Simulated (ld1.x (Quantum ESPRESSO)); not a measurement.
Transferability test, ultrasoft potential for Am

* Element: Am (Z = 95)
* Generator: ld1.x (Quantum ESPRESSO) 7.5
* Type: ultrasoft
* Functional: LDA (PZ)
* Relativity: scalar-relativistic
* Frozen core: [Xe] 4f14 5d10
* Valence charge: 17
* Reference configuration: 5f6 6s2 6p6 6d0 7s0 7p0 (charge +3)
* Partial waves: 6s (bound): rcut 1.70, rcutus 1.90 bohr; 7s (bound, empty): rcut 1.70, rcutus 1.90 bohr; 6p (bound): rcut 2.10, rcutus 2.50 bohr; 7p (bound, empty): rcut 2.10, rcutus 2.50 bohr; 6d (bound, empty): rcut 1.55, rcutus 2.20 bohr; 6d channel at -1.05 Ry: rcut 1.55, rcutus 2.20 bohr; 5f (bound): rcut 1.00, rcutus 1.15 bohr; 5f channel at -1.85 Ry: rcut 1.00, rcutus 1.15 bohr
* Local potential: all-electron potential smoothed inside 1.90 bohr (lloc = -1)
* Core correction: none
* Augmentation charge: built from norm-conserving waves at rcut, not smoothed further

Energies are relative to the spin-unpolarised reference configuration 5f6 6s2 6p6 6d0 7s0 7p0; without spin polarisation the order of configurations can differ from experiment. Not all tests gave a result: test run stopped at test 5 of 9 (negative rho).

| valence configuration | charge | ΔE all-electron (eV) | error AE − PS (meV) |
| --- | --- | --- | --- |
| 5f7 6s2 6p6 6d0 7s2 7p0 | 0 | -41.720 | -1764 |
| 5f7 6s2 6p6 6d0.5 7s1.5 7p0 | 0 | -40.353 | -1363 |

Task: What are ΔE and the potential's error for 5f7 6s2 6p6 6d0 7s0 7p0?

Result: ΔE = -22.935 eV all-electron; the error (AE − PS) is -225 meV.

Task: What are ΔE and the potential's error for 5f7 6s2 6p6 6d0 7s1 7p0?

Result: ΔE = -35.074 eV all-electron; the error (AE − PS) is -1268 meV.

Levels in the configuration 5f7 6s2 6p6 6d0.5 7s1.5 7p0:

```csv
level,all-electron (eV),pseudo (eV)
5f,-2.434,-2.705
6s,-50.794,-51.173
6p,-22.769,-23.214
6d,-1.241,-1.605
7s,-3.994,-3.577
```

These tests converged, but a pseudo level misses the all-electron one widely, so the file describes the atom poorly there or has found another state: 5f7 6s2 6p6 6d0 7s1 7p0: empty 7p by 3.7 eV; 5f7 6s2 6p6 6d0 7s0 7p0: empty 7p by 5.8 eV (a node warning on the way).

An occupied level of the Bessel-basis test differs from the generator's by 0.87 Ry, so cutoffs and ghosts were not judged.

Cost: the run behind this took 2.8 s of wall time on one thread (processor not recorded).
